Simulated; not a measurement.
Someone meant to run B3LYP/def2-TZVP on H3As, charge -1, doublet, at the geometry of the source list (a state made from the parent by changing its charge; the spin is typed, not shown lowest) (a gas-phase anion, which may not be bound at this level).

Here is a job for the program.
Input:
```yaml
crystal:
  periodic: [false, false, false]
  atoms:
    - {symbol: As, position_ang: [0.00755890, -0.00491329, 1.24495157]}
    - {symbol: H, position_ang: [-1.36230356, -1.83681379, -0.42613324]}
    - {symbol: H, position_ang: [-0.92577683, 2.10836744, -0.39362995]}
    - {symbol: H, position_ang: [2.28052149, -0.26664036, -0.42518838]}
basis:
  gaussian:
    orbitals: def2-TZVP
hamiltonian:
  xc: b3lyp
total_charge: -1
magnetization: {spin_polarized: true, initial_magnetization: 1}
```

It wrote (shortened):

```
Functional definition: B3LYP
471 factors; integrals over basis functions are off by at most 3.8e-4 eV
mean field evaluation 1: about -60872.6201 eV, gradient 3.2e1 eV
mean field evaluation 2: about -60828.5830 eV, gradient 7.9e1 eV
mean field evaluation 4: about -60883.4631 eV, gradient 6.4e0 eV
mean field evaluation 8: about -60884.0684 eV, gradient 1.4e0 eV
mean field evaluation 16: about -60884.3025 eV, gradient 2.6e-1 eV
mean field evaluation 32: about -60883.2712 eV, gradient 8.0e0 eV
mean field evaluation 64: about -60884.3555 eV, gradient 1.5e-3 eV
mean field evaluation 96: about -60884.3557 eV, gradient 1.7e-4 eV
mean field evaluation 128: about -60884.3290 eV, gradient 3.7e-1 eV
mean field evaluation 160: about -60884.2429 eV, gradient 1.8e-1 eV
mean field evaluation 192: about -60884.2731 eV, gradient 3.1e-2 eV
mean field -60884.35569365 eV, -2237.4588028432 hartree, gradient 3.8e-6 eV, S^2 1.717154; 12 other end points of the search recorded, 0 dependent functions left out
reference -60884.35595223 eV, -2237.4588123456 hartree; 19, 18 occupied and 47, 48 virtual orbitals, 471 factors
Total energy: -60884.35595223 eV, -2237.4588123456 hartree
```

**Question.** Diagnose this run.

**Answer.** Coordinates in bohr were typed under position_ang. The run ends without an error, but with the wrong result: -2237.45881 Eh against -2237.61141 Eh for the correct input (95.8 kcal/mol). Signs: <S^2> 1.72 in place of 0.75. Mend: convert them to ångström.
Input:
```diff
   atoms:
-    - {symbol: As, position_ang: [0.00755890, -0.00491329, 1.24495157]}
-    - {symbol: H, position_ang: [-1.36230356, -1.83681379, -0.42613324]}
-    - {symbol: H, position_ang: [-0.92577683, 2.10836744, -0.39362995]}
-    - {symbol: H, position_ang: [2.28052149, -0.26664036, -0.42518838]}
+    - {symbol: As, position_ang: [0.00400000, -0.00260000, 0.65880000]}
+    - {symbol: H, position_ang: [-0.72090000, -0.97200000, -0.22550000]}
+    - {symbol: H, position_ang: [-0.48990000, 1.11570000, -0.20830000]}
+    - {symbol: H, position_ang: [1.20680000, -0.14110000, -0.22500000]}
 basis:
```
